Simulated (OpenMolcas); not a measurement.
## At2+: effect of the level shift or regulariser

```yaml
Program: OpenMolcas 26.06
Basis: ANO-RCC-VQZP [9s8p6d4f3g]
Scalar_Hamiltonian: DKH2, point nucleus
Active_space: 5 electrons in 9 orbitals (RAS2 6s 6p; RAS3 6d, at most 2 electrons)
State_averaging: 2S+1 = 4 odd, 1 root; 2S+1 = 2 odd, 8 roots; 2S+1 = 4 even, 3 roots; 2S+1 = 2 even, 8 roots
Spin-orbit_coupling: state interaction with AMFI integrals over the reference wave functions, term energies averaged over their components
```

Methods on the same reference wave functions:
A. RASSCF
B. SS-RASPT2, IPEA 0.25 Eh, imaginary shift 0.1 Eh (closed shells correlated: 5d)
C. SS-RASPT2, IPEA 0.25 Eh, sigma2 regulariser 0.3 Eh (closed shells correlated: 5d)

Energies in cm⁻¹ above 6s² 6p³ ⁴S°_3/2.

```csv
Level,A,B,C
6s² 6p³ ⁴S°_3/2 [52 %],0.0,0.0,0.0
6s² 6p³ ²D°_3/2 [56 %],20266,19510,19510
6s² 6p³ ²D°_5/2,27467,25480,25470
6s² 6p³ ²P°_1/2,37073,35360,35360
6s² 6p³ ²P°_3/2 [63 %],55716,54230,54230
```

Between B and C no level of the table moves by more than 5 cm-1.

From A to B the spin-free energies of the other terms of 6s² 6p³ shown, above ⁴S°, scale by factors of 0.78 to 0.87.

The lowest spin-free term lies below A's lowest term by 0.484 hartree in B, 0.484 hartree in C.

The run also gave levels led by 6s² 6p² 6d, which use shells meant for correlation; these and all levels above them are left out. Spin-orbit splittings of 6p shells tend to come out small when the coupling is added on scalar orbitals. Levels of configurations outside the active space are missing. Levels that lie high or do not pair safely by name in every column are left out.

A share in square brackets marks a mixed level and gives the weight of the term that names it, the lowest over the columns. ° marks odd parity.

Cost: 3 timed runs behind this took 32 to 45 s of wall time each, on one thread (processor not recorded).
